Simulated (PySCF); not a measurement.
F2H6Si3, SMILES F[Si](F)([SiH3])[SiH3]. Heavy atoms are numbered as in [F:1][Si:2]([F:3])([SiH3:4])[SiH3:5]. Hydrogens are named by the atom that carries them.

Geometry: ωB97X-D3(BJ)/def2-SVP.

All values below come from PySCF with PBE/def2-TZVP.

ESP charges are fitted to the potential on shells at 1.4 to 2.0 van der Waals radii. Atomic charges (e), one atom of each kind:

```csv
atom,meta-Löwdin,ESP fit,Mulliken,IAO
F1,-0.47,-0.24,-0.28,(withheld)
Si2,0.99,0.54,0.65,(withheld)
Si4 (SiH3),0.12,-0.06,-0.04,(withheld)
H on Si4,-0.05,0.00,0.00,(withheld)
```

Q: What belongs in the gaps? (The exact figures need the calculation; the answer reports its results.)

A: 
- F1, IAO: -0.51
- Si2, IAO: 1.08
- Si4 (SiH3), IAO: 0.20
- H on Si4, IAO: -0.08

Computed Mayer and Wiberg (Löwdin basis) orders of the bonds:
| bond | Mayer | Wiberg |
|---|---|---|
| F1–Si2 | 1.12 | 1.71 |
| Si2–F3 | 1.12 | 1.71 |
| Si2–Si4 | 0.91 | 1.11 |
| Si2–Si5 | 0.91 | 1.11 |
